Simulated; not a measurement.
All values below come from frozen-core SC-NEVPT2@CASSCF(6e,6o)/cc-pVTZ // B3LYP-D3(BJ)/def2-TZVP run with an electronic-structure code.

Input:
```yaml
crystal:
  periodic: [false, false, false]
  atoms:
    - { symbol: Si, position_ang: [-1.778481, -0.152363, -0.095311] }
    - { symbol: N, position_ang: [-0.000025, 0.00022, 0.000055] }
    - { symbol: Si, position_ang: [1.778473, 0.152399, 0.095316] }
    - { symbol: H, position_ang: [-1.971922, -1.131346, -1.184235] }
    - { symbol: H, position_ang: [-2.215765, 1.223622, -0.40681] }
    - { symbol: H, position_ang: [-2.145188, -0.634979, 1.251606] }
    - { symbol: H, position_ang: [1.993187, 0.728243, 1.438404] }
    - { symbol: H, position_ang: [2.242217, -1.240258, -0.069145] }
    - { symbol: H, position_ang: [2.097503, 1.054462, -1.02988] }
basis:
  gaussian: { orbitals: cc-pVTZ }
correlation:
  method: sc_nevpt2
  active_space: { window: { electrons: 6, orbitals: 6 } }
total_charge: 1
magnetization:
  spin_polarized: false
  initial_magnetization: 2
```

Output:

```
WARN dft: RAYON_NUM_THREADS=2 ignored (pool sized by the plan → 2); use --threads N
Functional definition: HF
1035 factors; integrals over basis functions are off by at most 1.3e-3 eV
mean field evaluation 1: about -17284.1240 eV, gradient 4.4e1 eV
mean field evaluation 2: about -17284.1407 eV, gradient 4.4e1 eV
mean field evaluation 4: about -17293.2693 eV, gradient 8.5e0 eV
mean field evaluation 8: about -17294.2662 eV, gradient 3.1e-1 eV
mean field evaluation 16: about -17286.8865 eV, gradient 1.0e1 eV
mean field evaluation 32: about -17284.1111 eV, gradient 4.4e1 eV
mean field -17294.26749665 eV, -635.5526080263 hartree, gradient 2.2e-6 eV, S^2 2.000000; 2 other end points of the search recorded, 0 dependent functions left out
reference -17294.26749665 eV, -635.5526080263 hartree; 21, 19 occupied and 161, 163 virtual orbitals, 1035 factors
state -17295.28612737 eV, -635.5900420148 hartree
state -17295.28612737 eV, -635.5900420148 hartree; corrected -17304.40039139 eV, -635.9249850396 hartree
Total energy: -17304.40039139 eV, -635.9249850396 hartree
```
